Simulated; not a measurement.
InMe2(NMe2) (C4H12InN). The state is a singlet with charge 0. Geometry B3LYP-D4/def2-SVP.

```xyz
18

C    -2.163    1.003   -1.379
C    -0.256   -2.482   -1.171
C     0.599    1.770    1.167
C     1.746   -0.337    1.304
In   -0.644   -0.395   -0.682
N     0.667    0.406    0.700
H    -1.911    2.028   -1.071
H    -3.141    0.734   -0.951
H    -2.244    0.966   -2.476
H    -1.169   -3.080   -1.039
H     0.536   -2.888   -0.526
H     0.063   -2.565   -2.222
H     0.442    1.833    2.266
H    -0.229    2.316    0.687
H     1.533    2.335    0.955
H     1.774   -1.374    0.933
H     2.740    0.115    1.093
H     1.656   -0.386    2.412
```

In the def2 sets In takes a core potential, while STO-3G treats all electrons; there is no spin–orbit coupling. LC-ωPBE has ω = 0.4 bohr⁻¹. Another isomer (singlet) lies 0.35 eV lower at PBE0-D4/def2-TZVP; other spin states weren't run for this one.

Question: Estimate the orbital energies around the gap (eV) with HF/STO-3G, LDA (SPW92)/def2-TZVP, PBE-D4/def2-TZVP, PBE0-D4/def2-TZVP, LC-ωPBE/def2-TZVP.

Answer: 
```
orbital  HF/STO-3G  LDA (SPW92)/def2-TZVP  PBE-D4/def2-TZVP  PBE0-D4/def2-TZVP  LC-ωPBE/def2-TZVP
 HOMO−9     -13.31                  -9.58             -9.50             -11.03             -13.99
 HOMO−8     -13.19                  -9.55             -9.49             -11.01             -13.98
 HOMO−7     -13.11                  -9.51             -9.45             -10.98             -13.93
 HOMO−6     -13.06                  -9.41             -9.37             -10.90             -13.83
 HOMO−5     -12.99                  -9.01             -8.91             -10.36             -13.28
 HOMO−4     -11.83                  -8.98             -8.83             -10.18             -13.12
 HOMO−3     -10.80                  -8.52             -8.45              -9.84             -12.66
 HOMO−2      -8.35                  -6.75             -6.59              -7.81             -10.45
 HOMO−1      -8.11                  -6.38             -6.19              -7.34             -10.01
   HOMO      -6.10                  -4.60             -4.44              -5.59              -8.22
   LUMO       6.53                  -1.49             -1.26              -0.59               1.20
 LUMO+1       9.28                  -1.12             -0.93              -0.12               1.92
 LUMO+2      12.69                   0.15              0.23               0.86               2.43
 LUMO+3      15.42                   0.24              0.37               1.00               2.60
 LUMO+4      17.67                   0.64              0.81               1.66               3.52
 LUMO+5      18.76                   1.42              1.43               2.02               3.77
```

Run times: 5 timed runs behind this (inputs of 18 atoms) took 0.45 to 5.5 s of wall time each (median 3.9 s), on 4 threads of Arm Neoverse V2. For example: PBE-D4/def2-TZVP single point, 3.9 s; LC-wPBE/def2-TZVP single point, 4.3 s; PBE0-D4/def2-TZVP single point, 5.5 s. Launch command: `dft run in.yaml --threads 4 --pin off --events-out ev --progress --plain --max-ram 4787MiB`. Each time covers all that its run computed. The hosts were shared with other jobs. The program was a development build.
